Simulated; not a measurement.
Species: Cm II. Configuration: [Rn] 5f7 7s2.

All-electron calculation, scalar-relativistic Kohn-Sham, PBEsol, spin-unpolarised, spherical densities, finite nucleus; Fermi nuclear charge, rms radius 5.8153 fm; hard spherical wall at 5 bohr. Program: a radial shooting solver on a logarithmic mesh with Libxc functionals.

Energy parts (hartree):
total: -31191.4836
kinetic: 37320.4568
electron-nucleus: -79520.6386
Hartree: 11510.9247
exchange-correlation: -502.2266

Orbitals (lengths in bohr, moments of r in powers of bohr; <r^-3> diverges for s and p1/2; r(max) is where P^2 peaks):
orbital  occ.  eigenvalue (hartree)  <r^-3>       <r^4>    r(max)   <1/r>
1s          2             -4728.431       -   1.559e-07  0.007513   132.5
2s          2             -899.1775       -  0.00002089   0.04520   31.28
2p          6             -736.0364   57020  0.00001986   0.03910   25.51
3s          2             -230.4003       -   0.0007347    0.1283   11.49
3p          6             -185.5538   14060   0.0009049    0.1321   9.878
3d         10             -149.0362    1502   0.0007026    0.1082   9.117
4s          2             -60.39535       -     0.01452    0.2850   5.029
4p          6             -45.76360    3783     0.02058    0.3066   4.375
4d         10             -31.88020   371.3     0.02551    0.3092   3.951
4f         14             -17.48552   84.54     0.02739    0.2662   3.613
5s          2             -13.92158       -      0.2469    0.5852   2.304
5p          6              -9.29176   942.8      0.4116    0.6522   1.975
5d         10              -4.64684   76.81      0.8129    0.7313   1.651
6s          2              -2.26067       -       5.873     1.232  0.9843
6p          6              -1.16020   148.6       14.88     1.483  0.7704
5f          7              -0.45302   8.548       6.783    0.9181   1.093
7s          2              -0.25603       -       99.95     2.890  0.4317
6d          0              -0.22964   6.315       57.73     2.135  0.5096
7p          0               0.05546   49.54       131.6     3.314  0.4169
6f          0               0.40994   1.442       132.2     3.317  0.4145

The highest occupied level is 7s at -6.967 eV. The density falls to 0.001 e/bohr^3 at r = 4.29 bohr. The pressure on the wall is 21.4 GPa. Summed over all electrons, <r^2> = 69.47 bohr^2, which gives a Langevin (diamagnetic) susceptibility term of -55 x 10^-6 cm^3/mol.

Cost: the calculation behind this took 0.2 s of wall time on one thread (processor not recorded).
